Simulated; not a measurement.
Og, configuration [Rn] 5f14 6d10 7s2 7p6 (a chosen configuration; the ground configuration is not known).

Calculated with a radial shooting solver on a logarithmic mesh with Libxc functionals: Dirac Kohn-Sham, PBE, spin-unpolarised, spherical densities, finite nucleus; Fermi nuclear charge, rms radius 6.14 fm (estimated from 0.836 A^(1/3) + 0.57 fm).

Energy parts (eV):
part                       energy
total                 -1492336.72
kinetic                2280796.73
electron-nucleus      -4271390.12
Hartree                 519632.33
exchange-correlation    -21375.67

Orbitals (lengths in bohr, moments of r in powers of bohr; r(max) is where P^2 peaks):
orbital  occ.  eigenvalue (eV)    r(max)       <r>      <r^4>   <1/r>
1s1/2       2        -221553.1  0.004508  0.008827  4.395e-08   214.9
2s1/2       2        -46272.02   0.03106   0.03613  5.037e-06   58.90
2p1/2       2        -45389.36   0.01922   0.02738  2.486e-06   60.82
2p3/2       4        -30614.74   0.03246   0.04195  9.223e-06   30.64
3s1/2       2        -12565.55   0.09047   0.09677  0.0001849   20.23
3p1/2       2        -12072.57   0.08143   0.08867  0.0001448   20.58
3p3/2       4        -8466.440    0.1069    0.1147  0.0003707   12.58
3d3/2       4        -7633.820   0.08035   0.09740  0.0002201   12.47
3d5/2       6        -7064.146   0.08634    0.1042  0.0002754   11.44
4s1/2       2        -3698.436    0.2010    0.2079   0.003454   8.507
4p1/2       2        -3442.598    0.1945    0.2025   0.003246   8.520
4p3/2       4        -2396.704    0.2405    0.2492   0.007202   5.822
4d3/2       4        -1986.457    0.2265    0.2400   0.006680   5.654
4d5/2       6        -1828.632    0.2378    0.2518   0.007999   5.281
4f5/2       6        -1292.782    0.1928    0.2306   0.006262   5.076
4f7/2       8        -1245.552    0.1975    0.2361   0.006805   4.938
5s1/2       2        -1021.462    0.3980    0.4077    0.04806   3.933
5p1/2       2        -901.5840    0.3989    0.4112    0.05090   3.859
5p3/2       4        -590.3730    0.4832    0.4998     0.1100   2.818
5d3/2       4        -412.6060    0.4949    0.5221     0.1379   2.622
5d5/2       6        -370.4956    0.5173    0.5467     0.1655   2.468
6s1/2       2        -218.1422    0.7706    0.8061     0.7221   1.801
6p1/2       2        -170.9634    0.7984    0.8451     0.8920   1.703
5f5/2       6        -157.1090    0.5416    0.6061     0.2850   2.139
5f7/2       8        -147.3183    0.5531    0.6202     0.3126   2.083
6p3/2       4         -96.5754    0.9831     1.056      2.190   1.262
6d3/2       4         -39.1676     1.118     1.262      4.960   1.038
6d5/2       6         -32.2196     1.180     1.344      6.473  0.9671
7s1/2       2         -26.9881     1.628     1.808      19.52  0.7322
7p1/2       2         -14.6305     1.810     2.090      37.71  0.6270
7p3/2       4          -5.4939     2.456     2.976      171.2  0.4246

The highest occupied level is 7p3/2 at -5.494 eV. The electron density at the nucleus is 6.103e+07 e/bohr^3. Summed over all electrons, <r^2> = 98.82 bohr^2, which gives a Langevin (diamagnetic) susceptibility term of -78.3 x 10^-6 cm^3/mol.

Run time: the run behind this took 0.22 s of wall time on one thread (processor not recorded).
